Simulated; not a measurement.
Computed with an electronic-structure code on PBE0-D4/def2-TZVP structures; ΔE is electronic, products minus reactants. CBS: MP2 limit from def2 TZ/QZ plus the TZ coupled-cluster correction, frozen cores. DFT in def2-TZVPP. Each species was taken in one conformer, which may not be the lowest.

Consider the substitution at a C–C bond: `CCCCCCS` + CH₃NH₂ → `CCCCNC` + `CCS`.

(1) Is it downhill or uphill in electronic energy at CCSD(T)/CBS, and by how much? (An estimate is asked.)

(2) What do these levels give: ωB97X-V, B2PLYP, CCSD(T)/def2-TZVPP, MP2/def2-QZVPP, HF/CBS(def2), MP2/CBS(def2)? (An estimate is asked.)

Largest T1 diagnostic among the species: 0.009.

Answers

(1) The program gave: Uphill: ΔE = +20.8 kJ/mol.

(2) Computed: ωB97X-V 16.1, B2PLYP 15.6, CCSD(T)/def2-TZVPP 18.5, MP2/def2-QZVPP 21.4, HF/CBS(def2) 13.7, MP2/CBS(def2) 22.3 kJ/mol.

In def2-TZVPP, CCSD(T) changes the Hartree–Fock value by +5.0 kJ/mol (the triples alone add +0.3 kJ/mol) and MP2 changes it by +6.6 kJ/mol.

Wall-clock times of runs on species here: PBE0-D4/def2-TZVP vibrational analysis (2 runs), 25 to 50 s each. They ran on 2 to 4 threads of Intel Xeon Platinum 8259CL (where recorded). Some shared hosts; development build.
